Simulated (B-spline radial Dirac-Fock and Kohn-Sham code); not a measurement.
Model: Dirac-Fock (average of configuration) total-energy differences with a finite nucleus, the Breit interaction including its frequency dependence, and self-energy and vacuum-polarisation corrections. Program: a radial B-spline solver. Correlation energy is missing from these numbers.

**Question.** Identify the element and charge state from the binding energies below (tabulated ground configuration; the least bound level is included).

```
level  binding energy (eV)
   1s             105291.5
3p3/2               5139.4
   4s               2455.3
4p1/2               2303.7
4d3/2               1858.3
4d5/2               1819.1
   4f               1519.5
```

**Answer.** Ra³⁶⁺: Z = 88 with 52 electrons, [Kr] 4d10 4f6. The hydrogen-like estimate √(E/Ry) = 88.0 for the K level lies 0.0 below Z (screening lowers it, relativity raises it); the outermost level, at 1519.5 eV, fixes the charge.

**Question.** An atom or ion in its tabulated ground configuration has these computed binding energies (the last is its least bound level). Which is it?

| level | binding energy (eV) |
| --- | --- |
| K | 149789.9 |
| L3 | 22443.1 |
| M2 | 7833.3 |
| M3 | 6305.7 |
| N5 | 1654.2 |
| N6 | 1225.6 |
| P1 | 520.1 |

**Answer.** No²³⁺: Z = 102 with 79 electrons, [Xe] 4f14 5d10 6s1. The hydrogen-like estimate √(E/Ry) = 104.9 for the K level lies 2.9 above Z (screening lowers it, relativity raises it); the outermost level, at 520.1 eV, fixes the charge.

**Question.** An atom or ion in its tabulated ground configuration has these computed binding energies (the last is its least bound level). Which is it?

```tsv
level	binding energy (eV)
K	186492.2
L1	41595.5
L2	40532.3
L3	30857.8
M2	14000.0
M3	11577.6
N4,5	5409.5
```

**Answer.** Ds⁷²⁺: Z = 110 with 38 electrons, [Kr] 4d2. The hydrogen-like estimate √(E/Ry) = 117.1 for the K level lies 7.1 above Z (screening lowers it, relativity raises it); the outermost level, at 5409.5 eV, fixes the charge.
